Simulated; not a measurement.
Reactions of GaH5SeSi, SMILES `[SiH3][Se][GaH2]`.

Computed with an electronic-structure code on PBE0-D4/def2-TZVP structures; ΔE is electronic, products minus reactants. CCSD(T)/CBS is the MP2 limit (def2-TZVPP, def2-QZVPP) plus CCSD(T) − MP2 in def2-TZVPP, frozen cores. This one scheme is used for every species. def2 core potentials past Kr. For Ga, Ge, Sb, Se outer-core shells are correlated without core-valence functions, which leaves a few kJ/mol of doubt a bond. Scalar relativity is left out up to krypton. One conformer a species, not always the lowest.

Order these by ΔE at CCSD(T)/CBS, lowest first. (An estimate is asked.)
A. `[SiH3][Se][GaH2]` + CH₄ → `C[Se][GaH2]` + SiH₄
B. `[SiH3][Se][GaH2]` + `[Cl][GaH2]` → `[SiH3][Se][GaH][Cl]` + `[GaH3]`
C. `[SiH3][Se][GaH2]` + H₂ → `[GaH2][SeH]` + SiH₄
D. `[SiH3][Se][GaH2]` + `N[B]([SiH3])[GeH3]` → `[SiH3][Se][GeH3]` + `N[B]([SiH3])[GaH2]`
E. `[SiH3][Se][GaH2]` + `BN` → `NB[Se][SiH3]` + `[GaH3]`
F. `[SiH3][Se][GaH2]` + `[NH2][SbH][OH]` → `[OH][SbH][NH][SiH3]` + `[GaH2][SeH]`
G. `[SiH3][Se][GaH2]` + `C=NC(F)OC` → `C=NC(F)O[SiH3]` + `C[Se][GaH2]`
H. `[SiH3][Se][GaH2]` + H₂S → `[SH][GaH2]` + `[SiH3][SeH]`

G (-63.0 kJ/mol), F (+2.9 kJ/mol), B (+11.1 kJ/mol), H (+19.4 kJ/mol), C (+45.3 kJ/mol), E (+67.9 kJ/mol), D (+77.4 kJ/mol), A (+121.2 kJ/mol).

Largest T1 diagnostic: 0.014, for `[NH2][SbH][OH]`.

Wall times of runs on species here: PBE0-D4/def2-TZVP vibrational analysis (16 runs), 0.15 s to 3.1 min each. They ran on 2 to 4 threads of various AMD EPYC, Arm Neoverse and Intel Xeon processors (where recorded), plus one NVIDIA H100 GPU for one of the runs. Some shared hosts and GPUs; development build.
